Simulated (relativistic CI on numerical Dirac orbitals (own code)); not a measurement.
# Hs LXXIV: sensitivity of the levels to the model

Base calculation: Dirac-Coulomb-Breit CI, separate exchange-only KLI orbitals for each configuration, model QED, unscaled Slater integrals.

CI space (outside the closed core [Ar] 3d10): 4s2 4p5, 4s2 4p4 4d, 4s 4p6, 4s2 4p4 4f, 4s 4p5 4d, 4s 4p5 4f, 4s2 4p3 4d 4f, 4s 4p4 4d2, 4p6 4d, 4p6 4f, 4s2 4p4 5s, 4s 4p4 4f2, 4p5 4d 4f, 4s2 4p3 4f 5s, 4s2 4p4 5p, 4s 4p4 4d 5s, 4p6 5s, 4s2 4p4 5d, 4s 4p5 5s, 4s2 4p4 5f, 4s2 4p4 5g, 4s 4p5 5p, 4p5 4f 5s, 4s 4p5 5d, 4s2 4p4 6s, 4s 4p5 5f, 4s2 4p4 6p, 4s2 4p3 4d2, 4s2 4p2 4d3, 4s2 4p2 4d2 4f, 4s 4p3 4d3, 4s 4p3 4d2 4f, 4s2 4p2 4d2 5s, 4p5 4d2, 4p4 4d3, 4p4 4d2 4f, 4p4 4d2 5s, 4p5 4d 5s, 4p4 4d 4f 5s, 4p4 4d 5s2, 4s2 4p3 5s2, 4s2 4p2 4d 5s2, 4s2 4p2 4f 5s2, 4s 4p3 4d 5s2, 4s 4p3 4f 5s2. Double excitations out of closed p, d and f shells are left out; levels of such configurations are missing from the list, as are those of other unlisted configurations, and high levels can miss mixing partners. These lack a partner that the ground configuration has and come out too high: 4s2 4p4 5p, 4s2 4p4 5d, 4s 4p5 5s, 4s2 4p4 5f, 4s2 4p4 5g.

The lowest level and the first level of each name with at least 55 % of one term (blank where a level has no safe partner in the second run):

```
              Level  Base (eV)  Shift (eV)
    4s2 4p5 2P°_3/2      0.000       0.000
  4s2 4p4 4d 4F_9/2    419.195      +0.236
  4s2 4p4 4d 2P_1/2    427.505      +0.236
  4s2 4p4 4d 2D_5/2    441.864      +0.237
4s2 4p4 4f 4G°_11/2    794.525      +1.963
 4s2 4p4 4f 2F°_7/2    804.259      +1.920
      4s 4p6 2S_1/2    967.782      +0.050
```

At this charge energies of transitions that change n are usually good to better than 1 %, and those within a shell (Δn = 0) to a few per cent.

**Question.** One thing was changed in a second run, which moved the levels as shown. Which?
A. P86 correlation estimate
B. configuration mixing switched off
C. QED terms removed
D. one mean potential for all configurations
E. Breit term removed

**Answer.** A. P86 correlation estimate. A correlation estimate moves all levels of a configuration together before mixing; mixed levels move by a weighted share.

LS names give the leading component of a level, which can be under half, so a name can repeat, a term be missing and a line seem to break the LS rules.

Timing: two timed runs behind this needed 13 s of wall time each, on one thread of Intel Xeon 6975P-C (Granite Rapids). The hosts were shared, so the times are rough.
